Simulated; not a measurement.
The numbers below are computed, except where a source is named.
Ionisation of neutral neptunium, [Rn] 5f4 6d1 7s2, to [Rn] 5f4 6d1 7s1 as the strength of local exchange is varied. Code: a radial shooting solver on a logarithmic mesh with Libxc functionals. Model: Dirac Kohn-Sham, Slater X-alpha exchange (alpha = 2/3 is LDA exchange), no correlation, spin-unpolarised, spherical densities, finite nucleus; open shells fill j = l - 1/2 first; Fermi nuclear charge, rms radius 5.7436 fm.

alpha	E(Np) (hartree)	exchange (hartree)	IE (eV)	-e of the level emptied (eV)	<r> of it (bohr)
0.596	-28786.7494	-413.7686	5.727	3.257 (7s1/2)	4.157
0.667	-28836.0842	-463.8785	6.074	3.559 (7s1/2)	4.085
0.753	-28895.9585	-524.8061	6.513	3.951 (7s1/2)	3.999
0.754	-28896.6554	-525.5160	6.518	3.955 (7s1/2)	3.998
0.838	-28955.2617	-585.2734	6.967	4.361 (7s1/2)	3.915
0.882	-28986.0087	-616.6710	7.208	4.583 (7s1/2)	3.873
0.933	-29021.6889	-653.1463	7.494	4.846 (7s1/2)	3.825
1.036	-29093.8851	-727.0822	8.091	5.401 (7s1/2)	3.731

NIST Atomic Spectra Database: 6.266 eV (measured). The Delta-SCF value meets it near alpha = 0.70. Spin polarisation and multiplet splitting are left out, so open shells lie too high by an amount that depends on their filling.

Beside tabulated values, note that spin-unpolarised runs miss the spin-polarisation part of the exchange energy of open shells.

Timing: 16 timed runs behind this took 0.17 to 0.2 s of wall time each (median 0.19 s), on one thread (processor not recorded).
